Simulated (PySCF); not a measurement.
boroxine (H3B3O3), singlet, at a GFN2-xTB geometry; CCSD/STO-3G run with PySCF.

This input is right and runs as meant.

The PySCF input:
```python
from pyscf import gto, scf, cc

mol = gto.Mole()
mol.atom = '''
B 
O  1 1.360152
B  2 1.360152 1 120.129439
O  3 1.360152 2 119.870561 1 0.000000
B  4 1.360152 3 120.129439 2 0.000000
O  1 1.360152 2 119.870561 3 -0.000000
H  1 1.169881 2 120.064719 3 180.000000
H  3 1.169881 4 120.064720 5 -180.000000
H  5 1.169881 4 120.064720 3 -180.000000
'''
mol.basis = 'sto-3g'
mol.verbose = 4
mol.build()

mf = scf.RHF(mol)
mf.kernel()

mycc = cc.CCSD(mf)
mycc.kernel()
print('E(CCSD) = %.10f' % mycc.e_tot)
mf.analyze()
```

It converges to -297.04371 Eh.

Edit:
```diff
-mycc = cc.CCSD(mf)
+mycc = cc.CCSD(mf, frozen=12)
 mycc.kernel()
```

What does the program do after this edit?

frozen counts orbitals, not electrons: 12 is the number of core electrons, so six valence orbitals are frozen along with the six 1s cores. The run ends without an error, but with the wrong result: -296.89160 Eh against -297.04371 Eh for the correct input (95.4 kcal/mol).

Edit:
```diff
 mf = scf.RHF(mol)
+mf.max_cycles = 200
+mf.conv_tol = 1e-2
 mf.kernel()
```

What does the program do after this edit?

mf.max_cycles is no attribute (max_cycle is), and conv_tol is loose. The run ends without an error and gives nearly the same energy, -4.2 µEh from the correct input's -297.04371 Eh.

Edit:
```diff
 O  1 1.360152
-B  2 1.360152 1 120.129439
+B  9 1.360152 1 120.129439
 O  3 1.360152 2 119.870561 1 0.000000
```

What happens when this is run?

Row 3 of the Z-matrix refers to an atom that comes later. The program stops before any SCF cycle: `IndexError: list index out of range`.
